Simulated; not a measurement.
Bh3.125+, configuration [Rn] 5f14 6d(up 3.875, down 0) (fractional occupations, a model configuration).

Calculated with a radial shooting solver on a logarithmic mesh with Libxc functionals: scalar-relativistic Kohn-Sham, SCAN, spin-polarised, spherical densities, finite nucleus; meta-GGA in the generalised Kohn-Sham scheme; Fermi nuclear charge, rms radius 5.97 fm (estimated from 0.836 A^(1/3) + 0.57 fm).

Energy parts (eV):
total: -1128835.05
kinetic: 1439859.62
electron-nucleus: -2956770.03
Hartree: 405097.65
exchange-correlation: -17022.29

Orbitals (lengths in bohr, moments of r in powers of bohr; r(90%) holds 90 % of the orbital's charge):
| orbital | occ. | eigenvalue (eV) | r(90%) |
|---|---|---|---|
| 1s up | 1 | -170060.5 | 0.0202 |
| 1s down | 1 | -170060.5 | 0.0202 |
| 2s up | 1 | -33924.26 | 0.0707 |
| 2s down | 1 | -33924.18 | 0.0707 |
| 2p up | 3 | -26293.26 | 0.0725 |
| 2p down | 3 | -26293.18 | 0.0725 |
| 3s up | 1 | -9009.290 | 0.172 |
| 3s down | 1 | -9009.265 | 0.172 |
| 3p up | 3 | -6953.011 | 0.187 |
| 3p down | 3 | -6952.976 | 0.187 |
| 3d up | 5 | -5575.486 | 0.177 |
| 3d down | 5 | -5575.417 | 0.177 |
| 4s up | 1 | -2531.637 | 0.355 |
| 4s down | 1 | -2531.519 | 0.355 |
| 4p up | 3 | -1863.610 | 0.397 |
| 4p down | 3 | -1863.524 | 0.397 |
| 4d up | 5 | -1336.338 | 0.419 |
| 4d down | 5 | -1336.232 | 0.419 |
| 4f up | 7 | -829.4088 | 0.415 |
| 4f down | 7 | -829.2981 | 0.415 |
| 5s up | 1 | -644.4591 | 0.699 |
| 5s down | 1 | -644.0900 | 0.699 |
| 5p up | 3 | -426.5250 | 0.805 |
| 5p down | 3 | -426.2641 | 0.805 |
| 5d up | 5 | -238.7646 | 0.935 |
| 5d down | 5 | -238.5463 | 0.934 |
| 6s up | 1 | -127.7365 | 1.50 |
| 6s down | 1 | -126.2804 | 1.49 |
| 6p up | 3 | -74.8830 | 1.90 |
| 6p down | 3 | -72.6070 | 1.88 |
| 5f up | 7 | -67.0026 | 1.28 |
| 5f down | 7 | -66.4302 | 1.26 |
| 6d up | 3.875 | -33.6736 | 2.76 |

The highest occupied level is 6d up at -33.674 eV. The density falls to 0.001 e/bohr^3 at r = 3.58 bohr. The spin density at the nucleus is -133.0 e/bohr^3 (1s -1.4, 2s -2.3, 3s 1.0, 4s 12.1, 5s 5.1, 6s -147.5). Summed over all electrons, <r^2> = 51.56 bohr^2, which gives a Langevin (diamagnetic) susceptibility term of -40.8 x 10^-6 cm^3/mol. Spin moment in Bohr magnetons: 3.875. The electron density at the nucleus is 2.565e+07 e/bohr^3 (large components only).

Empty levels of this run are not shown, since the potential may be unsettled where no density lies.

Time and hardware: the calculation behind this needed 0.43 s on one thread (processor not recorded).
